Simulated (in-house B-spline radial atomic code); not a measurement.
**Ionising Pu II (Pu+) with different functionals**

Computed with an all-electron radial atomic-structure program (B-spline basis): four-component Dirac-Coulomb Hamiltonian, Fermi nucleus of rms radius 5.8948 fm, spin-restricted, spherical fractional occupations for the functionals, and exact exchange of hybrids averaged over the configuration. The ionisation energy is the difference of two self-consistent energies, [Rn] 5f6 7s1 → [Rn] 5f6, without Breit or QED terms; ε is the level of the shell that loses the electron (mean over j).

```csv
method,rung,ΔSCF (eV),-ε(7s) (eV)
BHandHLYP,global hybrid,11.56,10.19
B3LYP,global hybrid,?,?
wB97X,range-separated hybrid,?,?
CAM-B3LYP,range-separated hybrid,11.78,10.69
```

What does wB97X give?

ΔSCF 11.49 eV, and -ε(7s) = 11.56 eV.

What does B3LYP give?

ΔSCF 11.83 eV, and -ε(7s) = 9.59 eV.

Among the functionals, which spreads more, the ΔSCF values or the orbital energies?

The orbital energies: ΔSCF values span about 0.34 eV and the orbital energies 1.97 eV; here energy differences depend much less on the functional than eigenvalues do.

How do they compare with the NIST value?

NIST lists 11.5 eV ± 0.4 (semi-empirical, ground level to ground level). Errors run from -0.01 to +0.33 eV; all lie within about twice that uncertainty, so the table can't rank the methods.

Time and hardware: 4 timed runs behind this took 2.5 to 12 s of wall time each, on one thread (processor not recorded).
